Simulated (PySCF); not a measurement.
Calculated elemental compositions, with the atomic weights O 15.999, C 12.011, Si 28.085, H 1.008, Cu 63.546, N 14.007, Te 127.600.

(1) A compound of molar mass 136.25 g/mol holds 17.63 % carbon, 35.23 % oxygen, 41.22 % silicon and 5.92 % hydrogen by mass. What is its formula?

(2) A compound of molar mass 157.68 g/mol holds 5.11 % hydrogen, 45.70 % carbon, 40.30 % copper and 8.88 % nitrogen by mass. What is its formula?

(3) A compound of molar mass 285.27 g/mol holds 8.42 % carbon, 2.12 % hydrogen and 89.46 % tellurium by mass. What is its formula?

(4) A compound of molar mass 104.15 g/mol holds 92.26 % carbon and 7.74 % hydrogen by mass. What is its formula?

## Answers

(1) Atoms of each element: C 2.00, O 3.00, Si 2.00, H 8.00. So C2H8O3Si2. One species with this formula is `O=CCO[SiH2]O[SiH3]`.

(2) Dividing out the atomic weights: H 7.99, C 6.00, Cu 1.00, N 1.00. So C6H8CuN. One species with this formula is Cu(NH3)Ph (`[NH3]->[Cu][c]1ccccc1`).

(3) Dividing out the atomic weights: C 2.00, H 6.00, Te 2.00. So C2H6Te2, 2 times the empirical formula CH3Te. One species with this formula is `C[Te][Te]C`.

(4) Atoms of each element: C 8.00, H 8.00. So C8H8, 8 times the empirical formula CH. One species with this formula is `C1=CC2C3C=CC1C23`.

Time and hardware: 4 timed runs behind this (inputs of 10 to 16 atoms) took 40 to 97 s of wall time each, on one thread of various Arm Neoverse and Intel Xeon processors (where recorded). Some hosts were shared with other jobs.
